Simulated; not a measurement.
The numbers below are computed, except where a source is named.
All-electron atom: Og in [Rn] 5f14 6d10 7p6 6f2 (a chosen configuration; the ground configuration is not known). Code: a radial shooting solver on a logarithmic mesh with Libxc functionals. Model: scalar-relativistic Kohn-Sham, PBE, spin-polarised, spherical densities, point nucleus; open shells are filled with parallel spins first (spin-orbit coupling, left out, can overturn this in heavy ions).

Unscreened Slater integrals over Kohn-Sham orbitals (hartree). They are taken over the spin-up orbitals.

integral,value
"F0(6f,6f)",0.11805
"F2(6f,6f)",0.045076
"F4(6f,6f)",0.026919
"F6(6f,6f)",0.019034
"F0(6f,7p)",0.17990
"F2(6f,7p)",0.061906
"G2(6f,7p)",0.048834
"G4(6f,7p)",0.032852
"F0(6f,6d)",0.19779
"F2(6f,6d)",0.043839
"F4(6f,6d)",0.022768
"G1(6f,6d)",0.035466
"G3(6f,6d)",0.021699
"G5(6f,6d)",0.015415
"F0(6f,6p)",0.20069
"F2(6f,6p)",0.032938
"G2(6f,6p)",0.012659
"G4(6f,6p)",0.0088110
"F0(7p,7p)",0.37127
"F2(7p,7p)",0.20516
"F0(7p,6d)",0.44690
"F2(7p,6d)",0.16271
"G1(7p,6d)",0.061879
"G3(7p,6d)",0.053475
"F0(7p,6p)",0.46130
"F2(7p,6p)",0.12694
"G0(7p,6p)",0.019562
"G2(7p,6p)",0.027847
"F0(6d,6d)",0.70179
"F2(6d,6d)",0.38061
"F4(6d,6d)",0.26002
"F0(6d,6p)",0.77827
"F2(6d,6p)",0.40010
"G1(6d,6p)",0.46117
"G3(6d,6p)",0.29423
"F0(6p,6p)",0.89957
"F2(6p,6p)",0.49459

Derived for the open shells (J is the average intra-shell exchange parameter used in DFT+U). 6f: F4/F2 = 0.597, F6/F2 = 0.422, J = (286 F2 + 195 F4 + 250 F6)/6435 = 0.003559 hartree.

Timing: the run behind this took 0.96 s of wall time on one thread (processor not recorded).
